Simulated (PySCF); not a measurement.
A species of formula C10H10 has this rotational fingerprint, computed with PySCF 2.14.0, PBE0-D3(BJ)/def2-SVP geometry optimisation, gas phase:

* Rotational constants: A = 3357, B = 838.4, C = 823.1 MHz
* Dipole components: |μa| = 0.33 D, |μb| = 0.17 D, |μc| = 0.00 D
* Inertial defect: -139.34 u·Å²
* κ: -0.99

Task: Which candidate fits, each taken in the one conformer that was computed?
A. `CC#C[C@H]1[C@H]2C=C[C@@H]1C=C2`
B. `CC#CC1=CC=CC12CC2`
C. `[CH2:1]=[CH:2][C:3]1=[CH:4]/[CH:5]=[CH:6]\[CH:7]=[CH:8]/[CH:9]=[CH:10]\1` with C1–C2–C3–C4 177°, C3–C4–C5–C6 54°, C5–C6–C7–C8 -54°, C7–C8–C9–C10 57°, C2–C3–C10–C9 125°

Result: A. It is CC#C[C@H]1[C@H]2C=C[C@@H]1C=C2. The candidates at the same level (rigid rotor, commonest isotopes):

| SMILES | A (MHz) | B (MHz) | C (MHz) | μa (D) | μb (D) | μc (D) | Δ (u·Å²) | point group | rotor |
| --- | --- | --- | --- | --- | --- | --- | --- | --- | --- |
| CC#C[C@H]1[C@H]2C=C[C@@H]1C=C2 | 3357 | 838.4 | 823.1 | 0.33 | 0.17 | 0.00 | -139.34 | near Cs | – |
| C=CC1=C/C=C\C=C/C=C\1 | 2399 | 1070 | 829.4 | 0.29 | 0.00 | 0.03 | -73.57 | C1 | asymmetric top |
| CC#CC1=CC=CC12CC2 | 2460 | 918.5 | 708.3 | 0.64 | 1.16 | 0.00 | -42.23 | – | asymmetric top |

`CC#CC1=CC=CC12CC2` has A 27 % too low; `C=CC1=C/C=C\C=C/C=C\1` has A 29 % too low. No structure here is proved a minimum.

Time and hardware: 3 timed runs behind this (PBE0-D3(BJ)/def2-SVP geometry optimisation; inputs of 20 atoms) took 1.7 to 4 min of wall time each, on one thread of Arm Neoverse N1 (where recorded). Some hosts were shared, so the times are rough.
